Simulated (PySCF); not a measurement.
## Partial charges of Ag(CO)Cl

Compound: Ag(CO)Cl, CAgClO (singlet state).
Geometry (PBE0-D3(BJ)/def2-SVP, Å), atoms numbered from 1 in this order:
```
atom  x, y, z in Å
Ag1   -0.0122    0.0105   -0.7149
C2    -0.0062    0.0050    1.2865
O3     0.0164   -0.0143    2.4128
Cl4    0.0019   -0.0013   -2.9845
```

Density: PBE0/pcSseg-1 (def2-TZVP on Ag) (PySCF); schemes: Mulliken and ESP-fitted. Geometry: PBE0-D3(BJ)/def2-SVP; no solvent, vibrations or thermal averaging. Atoms past krypton carry effective core potentials; spin–orbit coupling is left out.

Q: Which atoms carry the lowest charge in the Mulliken and ESP-fitted schemes?

A: All schemes agree: Mulliken Cl4 (-0.392); ESP-fitted Cl4 (-0.399).

Q: For which atoms does the sign change between the 2 schemes (beyond +0.03 e in one, beyond −0.03 e in another)?

A: For none.

Q: At which atom do the 2 schemes differ most?

A: At C2: from +0.320 (Mulliken) to +0.344 e (ESP-fitted), 0.024 e apart.

Q: Tabulate the Mulliken and ESP-fitted charges.

A: In e:

```
atom                environment  Mulliken  ESP-fitted
 Ag1  silver bonded to C and Cl    +0.195      +0.172
  C2  carbon bonded to Ag and O    +0.320      +0.344
  O3         oxygen bonded to C    -0.123      -0.116
 Cl4      chlorine bonded to Ag    -0.392      -0.399
```

Mean size of the charges over all atoms: ESP-fitted 0.258 e, Mulliken 0.257 e. Each set sums to the total charge, 0, to within 0.001 e. The ESP scheme fits charges at the nuclei, held to the total charge, to the electrostatic potential on points at 1.4 to 2.0 times the van der Waals radii. The Mulliken scheme counts on each atom the diagonal of the density matrix times the overlap matrix over that atom's basis functions.

Q: How many electrons does the Mulliken scheme count on C2?

A: Z − q = 6 − (+0.320) = 5.680.

Cost: the PBE0/pcSseg-1 Ag:def2-TZVP NMR shielding run behind this (4 atoms in its input) needed 4.5 s (wall time) on one thread (processor not recorded).
